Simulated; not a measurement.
Lv, configuration [Rn] 5f14 6d8 7s2 7p4 6f2 (a chosen configuration; the ground configuration is not known).

Method: scalar-relativistic Kohn-Sham, PBE, spin-unpolarised, spherical densities, finite nucleus; Fermi nuclear charge, rms radius 6.12 fm (estimated from 0.836 A^(1/3) + 0.57 fm); computed with a radial shooting solver on a logarithmic mesh with Libxc functionals.

Energy parts (eV):
total: -1405266.45
kinetic: 1924202.68
electron-nucleus: -3800174.41
Hartree: 490568.75
exchange-correlation: -19863.47

Orbitals (lengths in bohr, moments of r in powers of bohr):
| orbital | occ. | eigenvalue (eV) | <1/r> | <r^2> | <r^4> |
|---|---|---|---|---|---|
| 1s | 2 | -212016.7 | 206.4 | 0.0001233 | 4.917e-08 |
| 2s | 2 | -43983.39 | 48.67 | 0.001784 | 5.822e-06 |
| 2p | 6 | -32135.53 | 32.97 | 0.001944 | 7.699e-06 |
| 3s | 2 | -11914.62 | 17.13 | 0.01171 | 0.0002096 |
| 3p | 6 | -8770.604 | 12.93 | 0.01456 | 0.0003326 |
| 3d | 10 | -7005.368 | 11.54 | 0.01255 | 0.0002726 |
| 4s | 2 | -3487.427 | 7.454 | 0.05225 | 0.003889 |
| 4p | 6 | -2472.007 | 5.904 | 0.06798 | 0.006663 |
| 4d | 10 | -1801.630 | 5.256 | 0.07351 | 0.008138 |
| 4f | 14 | -1198.471 | 4.881 | 0.06582 | 0.007223 |
| 5s | 2 | -958.1652 | 3.545 | 0.1988 | 0.05461 |
| 5p | 6 | -617.0407 | 2.844 | 0.2723 | 0.1037 |
| 5d | 10 | -369.2704 | 2.436 | 0.3456 | 0.1731 |
| 5f | 14 | -145.0000 | 2.023 | 0.4709 | 0.3553 |
| 6s | 2 | -209.7899 | 1.654 | 0.7830 | 0.8473 |
| 6p | 6 | -112.3440 | 1.275 | 1.208 | 2.062 |
| 6d | 8 | -42.4914 | 0.9557 | 2.072 | 6.511 |
| 6f | 2 | -0.4753 | 0.1684 | 102.5 | 21320 |
| 7s | 2 | -34.5750 | 0.7018 | 3.806 | 20.66 |
| 7p | 4 | -14.6130 | 0.4921 | 7.349 | 80.14 |
| 7d | 0 | -2.9734 | 0.2697 | 25.49 | 1146 |

The highest occupied level is 6f at -0.475 eV. The configuration is held as typed, so some empty levels lie below it. Summed over all electrons, <r^2> = 281.8 bohr^2, which gives a Langevin (diamagnetic) susceptibility term of -223 x 10^-6 cm^3/mol. The density falls to 0.001 e/bohr^3 at r = 4.67 bohr.

Timing: the run behind this needed 0.35 s of wall time on one thread (processor not recorded).
